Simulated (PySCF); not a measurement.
Job file and geometry (Å, from PBE0-D3(BJ)/def2-SVP) of an NMR shielding run on Ga(AsMe3)Et3 (SMILES C[CH2][Ga]([CH2]C)([CH2]C)<-[As](C)(C)C), PySCF, GIAO PBE/pcSseg-1 Ga:pcSseg-2 NMR shielding, non-relativistic, gas phase; density fitting, a coarse starting grid and PySCF grid level 2 are the driver's defaults:

```
$ OMP_NUM_THREADS=2 python probes_run.py task.json out

{"job": {"kind": "nmr", "xc": "PBE", "basis": {"default": "pcSseg-1", "Ga": "pcSseg-2"}, "pop": false}, "charge": 0, "multiplicity": 1}
Ga     0.001602     0.017871    -1.302029
As    -0.002734    -0.025703     1.315573
C      1.478653     0.863539     2.206860
C     -1.527943     0.800882     2.193442
C      0.030205    -1.769701     2.174444
H      1.393648     0.777944     3.299827
H      1.484422     1.923920     1.918643
H      2.421098     0.408033     1.871874
H     -1.597828     1.849964     1.873786
H     -2.444175     0.281385     1.879822
H     -1.430692     0.752722     3.287650
H     -0.837928    -2.351849     1.835506
H      0.942998    -2.300715     1.871224
H      0.006160    -1.672294     3.269538
C      1.983071    -0.048722    -1.603391
C      2.669182    -1.306984    -1.082094
H      2.448430     0.852257    -1.165490
H      2.149418     0.042071    -2.692255
H      3.753592    -1.329625    -1.290346
H      2.559950    -1.413621     0.012330
H      2.237921    -2.219993    -1.524293
C     -0.929405     1.773184    -1.576989
C     -0.198640     2.986024    -1.011168
H     -1.952413     1.712972    -1.164755
H     -1.066029     1.896396    -2.666881
H     -0.716339     3.940711    -1.212670
H     -0.078856     2.921752     0.085462
H      0.818413     3.079535    -1.425867
C     -1.059390    -1.651201    -1.632051
C     -2.479258    -1.626202    -1.076182
H     -0.506880    -2.522751    -1.238114
H     -1.092272    -1.802881    -2.726460
H     -3.053379    -2.541751    -1.304140
H     -2.491171    -1.516807     0.023277
H     -3.058573    -0.777143    -1.474833
```

Problem. Write the output of this run.

Solution. 
```
coarse grid: 120696 points
cycle   1  E = -4516.3402155870  dE = -1.078e+00  |g| = 1.965e+00  |ddm| = 5.208e+00
cycle   2  E = -4515.5381062409  dE =  8.021e-01  |g| = 3.006e+00  |ddm| = 2.887e+00
cycle   3  E = -4516.7595942049  dE = -1.221e+00  |g| = 2.952e-01  |ddm| = 2.040e+00
cycle   4  E = -4516.7697334856  dE = -1.014e-02  |g| = 1.184e-01  |ddm| = 3.306e-01
cycle   5  E = -4516.7720972686  dE = -2.364e-03  |g| = 3.214e-02  |ddm| = 1.391e-01
cycle   6  E = -4516.7722957409  dE = -1.985e-04  |g| = 6.779e-03  |ddm| = 2.690e-02
cycle   7  E = -4516.7723067346  dE = -1.099e-05  |g| = 1.876e-03  |ddm| = 9.773e-03
cycle   8  E = -4516.7723073870  dE = -6.524e-07  |g| = 5.995e-04  |ddm| = 2.554e-03
final grid: 256168 points
cycle   9  E = -4516.7723677246  dE = -5.275e-07  |g| = 1.016e-03  |ddm| = 7.101e-03
cycle  10  E = -4516.7723673157  dE =  4.088e-07  |g| = 1.730e-03  |ddm| = 2.993e-03
cycle  11  E = -4516.7723679417  dE = -6.259e-07  |g| = 1.150e-04  |ddm| = 1.853e-03
cycle  12  E = -4516.7723679445  dE = -2.801e-09  |g| = 3.463e-05  |ddm| = 1.404e-04
cycle  13  E = -4516.7723679448  dE = -3.038e-10  |g| = 8.709e-06  |ddm| = 4.617e-05
converged SCF energy = -4516.7723679448

GIAO shielding tensors (ppm)
atom      isotropic    diamagn.    paramagn.     s11        s22        s33       span
  0 Ga    1278.851    2646.707   -1367.856   1223.577   1304.548   1308.429     84.852
  1 As    1325.489    2884.622   -1559.132   1287.809   1343.478   1345.181     57.372
  2 C      165.888     253.290     -87.401    153.448    159.261    184.957     31.510
  3 C      165.811     253.330     -87.519    153.438    159.068    184.927     31.489
  4 C      165.855     253.264     -87.409    153.495    159.040    185.030     31.535
  5 H       30.358      30.913      -0.555     25.253     27.218     38.603     13.351
  6 H       30.051      33.148      -3.097     24.786     28.281     37.087     12.301
  7 H       29.815      33.232      -3.417     24.102     28.517     36.827     12.725
  8 H       29.809      33.267      -3.458     24.085     28.553     36.790     12.704
  9 H       30.039      33.152      -3.113     24.776     28.293     37.048     12.272
 10 H       30.357      30.920      -0.564     25.248     27.215     38.606     13.358
 11 H       29.815      33.199      -3.384     24.094     28.519     36.831     12.737
 12 H       30.055      33.100      -3.045     24.795     28.250     37.121     12.327
 13 H       30.356      30.897      -0.541     25.251     27.218     38.598     13.348
 14 C      175.704     253.833     -78.129    164.754    175.788    186.571     21.817
 15 C      163.926     248.454     -84.528    151.563    160.635    179.580     28.017
 16 H       30.546      35.289      -4.743     26.578     29.894     35.168      8.590
 17 H       31.045      31.494      -0.449     25.503     29.275     38.356     12.852
 18 H       29.644      27.966       1.678     24.198     26.521     38.212     14.014
 19 H       30.642      35.547      -4.905     24.824     32.750     34.353      9.529
 20 H       29.919      31.874      -1.955     25.302     29.058     35.398     10.097
 21 C      175.697     253.808     -78.111    164.697    175.719    186.674     21.977
 22 C      163.935     248.472     -84.537    151.559    160.676    179.570     28.011
 23 H       30.536      35.274      -4.738     26.549     29.908     35.151      8.602
 24 H       31.057      31.503      -0.446     25.530     29.286     38.354     12.823
 25 H       29.643      27.956       1.686     24.190     26.518     38.220     14.029
 26 H       30.637      35.543      -4.906     24.824     32.741     34.346      9.521
 27 H       29.919      31.924      -2.005     25.299     29.090     35.368     10.069
 28 C      175.805     253.780     -77.975    165.052    175.593    186.770     21.718
 29 C      163.883     248.527     -84.644    151.473    160.719    179.457     27.984
 30 H       30.547      35.207      -4.660     26.547     29.846     35.246      8.699
 31 H       31.057      31.482      -0.426     25.538     29.244     38.387     12.849
 32 H       29.644      27.988       1.656     24.189     26.526     38.217     14.028
 33 H       30.650      35.611      -4.961     24.819     32.760     34.370      9.552
 34 H       29.917      31.966      -2.048     25.305     29.116     35.332     10.028
```

Problem. Turn these shieldings into chemical shifts. δ = σ(ref) − σ, references computed at the same level: [Ga(H2O)6]3+ for 71Ga (σ = 1747.17 ppm); 75As (σ = 1871.14 ppm) vs AsH3; 13C (σ = 180.03 ppm), 1H (σ = 31.20 ppm) against TMS.

Solution. Averaging equivalent atoms: Ga 0: 468; As 1: 546; C 15/22/29: 16.1; C 2/3/4: 14.2; C 14/21/28: 4.3; H 18/19/20/25/26/27/32/33/34: 1.13; H 5/6/7/8/9/10/11/12/13: 1.12; H 16/17/23/24/30/31: 0.40 ppm. 

Relativistic effects, spin–orbit coupling among them, are left out; they matter for As, Ga and for the light atoms bonded to it.

Size and cost of the density-fitted run: 377 basis functions, 7.5 min wall time (13 min CPU) on 2 threads of an Intel Xeon, shared host; peak memory 3.2 GiB.
